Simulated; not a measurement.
`CBOC=O` + `O[SiH2][SiH3]` → `CBO[SiH2][SiH3]` + `O=CO`  (ligand exchange at a B–O bond)

Calculated with an electronic-structure code (gas phase, PBE0-D4/def2-TZVP geometries, no zero-point term in ΔE). CCSD(T)/CBS is the MP2 limit (def2-TZVPP, def2-QZVPP) plus CCSD(T) − MP2 in def2-TZVPP, frozen cores. This one scheme is used for every species. DFT in def2-TZVPP. One conformer a species, not always the lowest.

`CBOC=O`:

Cartesian coordinates in Å:
```
C 1.435 0.059 0.910
B 0.298 0.307 -0.114
O -0.905 -0.349 0.070
C -1.887 -0.357 -0.861
O -1.726 -0.243 -2.033
H 2.313 -0.335 0.382
H 1.171 -0.631 1.713
H 1.769 1.007 1.345
H 0.393 1.062 -1.036
H -2.860 -0.522 -0.376
```

`O[SiH2][SiH3]`:

Cartesian coordinates in Å:
```
O 1.435 -0.522 -1.400
Si -0.031 -0.772 -0.675
Si -0.398 0.687 1.127
H 1.609 0.348 -1.760
H -1.151 -0.612 -1.648
H -0.007 -2.181 -0.210
H -1.750 0.453 1.705
H -0.327 2.102 0.664
H 0.620 0.497 2.196
```

`CBO[SiH2][SiH3]`:

Z-matrix (Å, degrees):
```
C
B 1 1.565
H 1 1.097 2 109.1
H 1 1.093 2 115.6 3 -122.0
H 1 1.095 2 110.0 3 114.9
O 2 1.356 1 123.7 3 118.0
H 2 1.203 1 120.5 3 -61.4
Si 6 1.659 2 133.9 1 0.6
Si 8 2.344 6 111.1 2 -72.5
H 8 1.490 6 110.3 2 49.9
H 8 1.485 6 106.4 2 167.1
H 9 1.487 8 110.6 6 -57.8
H 9 1.489 8 109.4 6 -177.7
H 9 1.488 8 110.5 6 62.6
```

`O=CO`:

```xyz
5

O     1.287    0.308   -0.177
C     0.251   -0.284   -0.175
O    -0.906    0.192    0.291
H     0.105   -1.304   -0.558
H    -0.738    1.088    0.618
```

(1) Is it downhill or uphill in electronic energy at CCSD(T)/CBS, and by how much? (Estimate.)

(2) What do these levels give: LDA (SPW92), BLYP-D4, B97M-V, PBE0-D4, BHLYP-D4, PBE-QIDH, r2SCAN, BHLYP, MP2/def2-SVP, CCSD(T)/def2-SVP, SCS-MP2/def2-QZVPP, CCSD/CBS(def2)? (Best estimate.)

(3) What do rigid-rotor, harmonic-oscillator terms from PBE0-D4/def2-TZVP frequencies (298.15 K, 1 bar) make of the CCSD(T)/CBS value? (Estimate.)

Largest T1 diagnostic among the species: 0.016.

Answers

(1) Computed: Downhill: ΔE = -29.0 kJ/mol.

(2) The calculation gave: LDA (SPW92) -33.8, BLYP-D4 -34.4, B97M-V -31.8, PBE0-D4 -33.1, BHLYP-D4 -32.8, PBE-QIDH -29.9, r2SCAN -30.6, BHLYP -26.7, MP2/def2-SVP -38.9, CCSD(T)/def2-SVP -38.0, SCS-MP2/def2-QZVPP -28.5, CCSD/CBS(def2) -28.1 kJ/mol.

(3) Computed: ΔZPE = +3.1 kJ/mol, ΔH = -26.3 kJ/mol, ΔS = -1 J/(mol·K), ΔG = -25.9 kJ/mol. Modes under 50 cm⁻¹ make the entropy rough.

At CCSD(T), def2-SVP lies −9.0 kJ/mol from the extrapolated value and def2-TZVPP −0.7 kJ/mol. In def2-TZVPP, CCSD(T) changes the Hartree–Fock value by −4.5 kJ/mol (the triples alone add −0.9 kJ/mol) and MP2 changes it by −5.2 kJ/mol. Leaving LDA and LC-ωPBE aside and taking each functional with its dispersion term where it has one, the values, not all of them listed here, spread over 6.7 kJ/mol, from revPBE-D4 to B2PLYP. LDA lies −4.2 kJ/mol from PBE without D4.

Wall times of runs on species here (5 to 14 atoms): revPBE-D4/def2-TZVPP single point (4 runs), 1.1 to 3 s each on 2 to 4 threads; PBE-D4/def2-TZVPP single point (4 runs), 1.4 to 3.7 s each on 2 to 4 threads; BHLYP-D4/def2-TZVPP single point (4 runs), 1.6 to 5.5 s each on 2 to 4 threads; B97M-V/def2-TZVPP single point (4 runs), 3.7 to 14 s each on 2 to 4 threads; CCSD(T)/def2-TZVPP single point (4 runs), 2.4 s to 18 min each on 2 to 4 threads, plus one NVIDIA H100 GPU for one of the runs; CCSD(T)/def2-QZVPP single point, 8 min on 2 threads. They ran on various AMD EPYC, Arm Neoverse and Intel Xeon processors. The hosts and some GPUs were shared, so the times are rough. The program was a development build.
